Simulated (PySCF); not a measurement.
**Unknowns**

PySCF 2.14.0 with density-fitted response routines calculation with PBE0/pcSseg-1 with gauge-including orbitals, spin–spin couplings from B3LYP/pcJ-1 (spin–dipole term left out of most H,H and C,H couplings) and geometry: GFN2-xTB; fast rotation and ring inversion assumed for equivalent nuclei, no relativistic terms, one computed conformer, in vacuum.

Shifts are taken against calculated references (same method and geometry level): TMS for ¹H (σ = 31.72 ppm) and ¹³C (σ = 186.93 ppm). Multiplet labels drop J under 1 Hz and among equivalent protons, and merge close values. Unscaled 3J(H,H) run several per cent high. Where no couplings were computed, multiplicities follow the n + 1 count of equivalent neighbours, and m marks all less simple cases (inequivalent or close neighbours, rings, F or P nearby). Shifts are as computed. Against solution values, carbons near 30 ppm lie about +3 ppm off and those near 130 ppm about +5 ppm. Of 1211 compounds with measured shifts, 218 miss one by over three times the rms of a fit or turn the order of signals round; such compounds aren't used in these exercises. OH and NH positions are gas-phase values without hydrogen bonding to other molecules.

**Question.** C₄H₆N₂. ¹H NMR (600 MHz, computed): δ 9.20 (br s, 1H), 7.37 (d, J = 2.9 Hz, 1H), 6.26 (d, J = 2.9 Hz, 1H), 2.49 (s, 3H). ¹³C{¹H} NMR (computed): δ 152.0 (C), 131.4 (CH), 110.1 (CH), 15.9 (CH3). Identify the compound.

**Answer.** `Cc1cc[nH]n1`. The formula gives 3 degrees of unsaturation (1 ring in the answer). 4 carbon signals for 4 carbons: no two carbons are equivalent. Carbon types of the structure: 1 × C, 2 × CH, 1 × CH3, leaving 1 H on heteroatoms. δC 152.0: substituted aromatic carbon next to a ring nitrogen. δC 131.4: aromatic CH next to a ring nitrogen. δC 110.1: aromatic CH. δH 9.20: hydrogen on a pyrrole-type ring nitrogen; exchangeable; this is the value without hydrogen bonding to other molecules.

The shifts were computed for this structure.

**Question.** C₅H₈N₂Si. ¹H NMR (600 MHz, computed): δ 8.80 (m, 1H), 8.67 (m, 1H), 7.00 (m, 2H), 6.62 (m, 2H), 5.68 (s, 2H). ¹³C{¹H} NMR (computed): δ 172.2 (CH2), 127.1 (CH), 117.5 (CH). What is it?

**Answer.** `C=N[SiH2]n1cccc1`. Rings plus π bonds: 4 (1 ring in the answer). 3 carbon signals for 5 carbons: some carbons are equivalent by symmetry or fast rotation. Carbon types of the structure: 4 × CH, 1 × CH2, leaving 2 H on heteroatoms. δC 172.2: C=N carbon. δC 127.1: aromatic CH next to a ring nitrogen. δC 117.5: aromatic CH. δH 8.80, 8.67: hydrogen on a C=N carbon.

The data come from this structure; uniqueness wasn't tested.

Wall time of the runs: PBE0/pcSseg-1 NMR shielding (2 runs, 12 to 16 atoms), 11 to 49 s each; B3LYP/pcJ-1 indirect spin-spin coupling (12 atoms), 34 s. They ran on one thread of Arm Neoverse V1 (where recorded). The times give a sense of scale, and aren't a controlled comparison. Some hosts were shared with other jobs.
